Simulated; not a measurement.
`CCCCSCCCC` and `CCCCSC` differ in one atom or group.

PBE0-D4/def2-TZVP geometries, multiplicity 1. Each molecule was computed in one conformer, which needn't be the lowest.

| property | `CCCCSCCCC` |
| --- | --- |
| size of the dipole moment (PBE/def2-TZVPP) / D | 1.74 |
| LUMO energy (B3LYP/def2-TZVPP) / eV | 0.52 |
| HOMO–LUMO gap (PBE/def2-TZVPP) / eV | 4.94 |
| HOMO energy (PBE/def2-TZVPP) / eV | -4.91 |
| HOMO energy (ωB97M-V/def2-TZVPP) / eV | -8.36 |
| HOMO energy (PBE0/def2-TZVPP) / eV | -6.12 |

Q: Give the same properties after the change, and the shifts. (Estimate.)

A: The calculation gave: 
| property | `CCCCSC` | shift |
| --- | --- | --- |
| size of the dipole moment (PBE/def2-TZVPP) / D | 1.46 | -0.28 |
| LUMO energy (B3LYP/def2-TZVPP) / eV | 0.65 | 0.13 |
| HOMO–LUMO gap (PBE/def2-TZVPP) / eV | 5.07 | 0.13 |
| HOMO energy (PBE/def2-TZVPP) / eV | -4.99 | -0.08 |
| HOMO energy (ωB97M-V/def2-TZVPP) / eV | -8.44 | -0.08 |
| HOMO energy (PBE0/def2-TZVPP) / eV | -6.20 | -0.08 |

With PBE0 the HOMO falls by 0.08 eV and the LUMO rises by 0.14 eV, so the gap widens by about 0.22 eV. PBE moves the HOMO by -0.08 eV and ωB97M-V by -0.08 eV. Dipoles are sizes alone; their direction can turn.

B3LYP here is the variant with VWN-RPA as its local correlation; programs differ in this.

Positive LUMOs are unbound, so they and the gaps depend on the basis.

Wall-clock times of runs on species here (18 to 27 atoms): PBE0-D4/def2-TZVPP single point (2 runs), 2.9 to 12 s each; B97M-V/def2-TZVPP single point (2 runs), 3.1 to 17 s each; wB97M-V/def2-TZVPP single point (2 runs), 5.5 to 16 s each; PBE0-D4/def2-TZVP relaxation (2 runs), 18 s to 1.8 min each. They ran on one NVIDIA H100 GPU, with 2 to 5 threads of AMD EPYC 7R13. The hosts and some GPUs were shared, and the program was a development build.
